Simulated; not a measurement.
Values are calculated unless marked as measured or tabulated.
Am2+, configuration [Rn] 5f7. Code: a radial shooting solver on a logarithmic mesh with Libxc functionals. Model: Dirac Kohn-Sham, B86b exchange with PBE correlation, spin-unpolarised, spherical densities, point nucleus; open shells are shared between the two j in proportion to 2j + 1.

Normalised radial functions P(r) = r R(r) (large component), r in bohr:

```
   r/bohr * 7s1/2 (the largest magnitude, 0.605, reaches the edge; | marks zero)
 0.000998                             |*
 0.001363                             |*
 0.001863                             | *
 0.002565                             | *
 0.003504                             | *
 0.004826                             | *
 0.006593                             | *
 0.009007                             | *
   0.0124                             |*
  0.01695                            *|
  0.02315                           * |
  0.03188                          *  |
  0.04355                          *  |
   0.0595                             *
  0.08194                             |   *
   0.1119                             |    *
   0.1542                             *
   0.2106                       *     |
   0.2877                         *   |
   0.3962                             |    *
   0.5413                             |        *
   0.7395                           * |
    1.018               *             |
    1.391                    *        |
    1.901                             |         *
    2.618                             |                         *
    3.576                             |                          *
    4.924                             |               *
    6.728                             |    *
    9.191                             |*
```

7s1/2 (empty): eigenvalue -14.763 eV, 6 radial nodes at r = 0.0145, 0.0601, 0.154, 0.338, 0.713, 1.65 bohr, <r> = 3.44 bohr, 90 % of the charge inside 4.90 bohr.

Run time: the calculation behind this took 0.26 s on one thread (processor not recorded).
